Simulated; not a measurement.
Results of a calculation; reference values are marked as such.
The mean radii <r> (bohr) of the occupied orbitals of an atom or ion are listed with their occupations. Level of theory: scalar-relativistic Kohn-Sham, r2SCAN, spin-polarised, spherical densities, finite nucleus; meta-GGA in the generalised Kohn-Sham scheme; Fermi nuclear charge, rms radius of each element as measured or else 0.836 A^(1/3) + 0.57 fm (a radial shooting solver on a logarithmic mesh with Libxc functionals).

| orbital | occ. | <r> |
|---|---|---|
| 1s up | 1 | 0.01234 |
| 1s down | 1 | 0.01234 |
| 2s up | 1 | 0.05016 |

Name the element and its charge. Open shells, if any, are filled with parallel spins first.

Answer. Z = 98, californium, charge +95: Cf95+ in [He] 2s1. The 1s radius gives Z: for a bare nucleus <r> = (2 gamma + 1)/(2Z) with gamma = sqrt(1 - (Z/c)^2), 0.01223 bohr for Z = 98, and screening makes it slightly larger (0.01234 here). The occupations add up to 3, and the charge is Z minus that.

Cost: the run behind this took 0.05 s (wall time) on one thread (processor not recorded).
